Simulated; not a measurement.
Reactions of `C[O][Ge][OH]`.

Program: an electronic-structure code. Geometries: PBE0-D4/def2-TZVP. ΔE: electronic, gas phase. CCSD(T)/CBS is the MP2 limit (def2-TZVPP, def2-QZVPP) plus CCSD(T) − MP2 in def2-TZVPP, frozen cores. This one scheme is used for every species. DFT in def2-TZVPP. Elements past krypton have def2 core potentials. For Br, Ga, Ge, Sn outer-core shells are correlated without core-valence functions, which leaves a few kJ/mol of doubt a bond. Scalar relativity is left out up to krypton. Each species was taken in one conformer, which may not be the lowest.

```json
{"reaction": "`C[O][Ge][OH]` + `COB(C)S` → `C[O][Ge][O]C` + `CB(O)S`", "CCSD(T)/CBS(def2) (kcal/mol)": "2.1"}
{"reaction": "`C[O][Ge][OH]` + `CS[Si]N` → `C[O][Ge][S]C` + `N[Si]O`", "CCSD(T)/CBS(def2) (kcal/mol)": "-6.6"}
{"reaction": "`C[O][Ge][OH]` + `NBCF` → `C[O][Ge][NH2]` + `OBCF`", "CCSD(T)/CBS(def2) (kcal/mol)": "8.7"}
{"reaction": "`C[O][Ge][OH]` + `S[SiH2]BCl` → `CS[SiH2]BCl` + `[OH][Ge][OH]`", "CCSD(T)/CBS(def2) (kcal/mol)": "-8.5"}
{"reaction": "`C[O][Ge][OH]` + H₂S → `C[O][Ge][SH]` + H₂O", "CCSD(T)/CBS(def2) (kcal/mol)": "?"}
{"reaction": "`C[O][Ge][OH]` + `NC1(F)CO1` → `[NH2][Ge][OH]` + `COC1(F)CO1`", "CCSD(T)/CBS(def2) (kcal/mol)": "6.3"}
{"reaction": "`C[O][Ge][OH]` + `C[N](C)[Sn][Cl]` → `C[N](C)[Ge][OH]` + `C[O][Sn][Cl]`", "CCSD(T)/CBS(def2) (kcal/mol)": "1.5"}
{"reaction": "`C[O][Ge][OH]` + `[F][Ga]([F])[SH]` → `[OH][Ge][SH]` + `C[O][Ga]([F])[F]`", "CCSD(T)/CBS(def2) (kcal/mol)": "10.0"}
{"reaction": "`C[O][Ge][OH]` → `[OH][GeH]1[CH2][O]1`", "CCSD(T)/CBS(def2) (kcal/mol)": "?"}
{"reaction": "`C[O][Ge][OH]` + `[F][Ga]([Cl])[Br]` → `C[O][Ge][F]` + `[OH][Ga]([Cl])[Br]`", "CCSD(T)/CBS(def2) (kcal/mol)": "?"}
```

(1) Fill in the missing values. (An estimate is asked.)

Largest T1 diagnostic: 0.017, for `C[N](C)[Sn][Cl]`.

Answers

(1) The program gave: `C[O][Ge][OH]` + H₂S → `C[O][Ge][SH]` + H₂O: -0.4 kcal/mol; `C[O][Ge][OH]` → `[OH][GeH]1[CH2][O]1`: +40.5 kcal/mol; `C[O][Ge][OH]` + `[F][Ga]([Cl])[Br]` → `C[O][Ge][F]` + `[OH][Ga]([Cl])[Br]`: -4.2 kcal/mol.

Wall-clock times of runs on species here (3 to 12 atoms): PBE0-D4/def2-TZVPP single point (29 runs), 0.2 to 7 s each on 2 to 4 threads; MP2/def2-QZVPP single point (24 runs), 5.5 to 46 s each on 2 to 4 threads; PBE0-D4/def2-TZVP relaxation (29 runs), 0.6 s to 2.2 min each on 2 to 4 threads, plus one NVIDIA H100 GPU for one of the runs; PBE0-D4/def2-TZVP vibrational analysis (25 runs), 0.8 s to 5.2 min each on 2 to 4 threads. They ran on various AMD EPYC, Arm Neoverse and Intel Xeon processors (where recorded). Some hosts and some GPUs were shared with other jobs. The program was a development build.
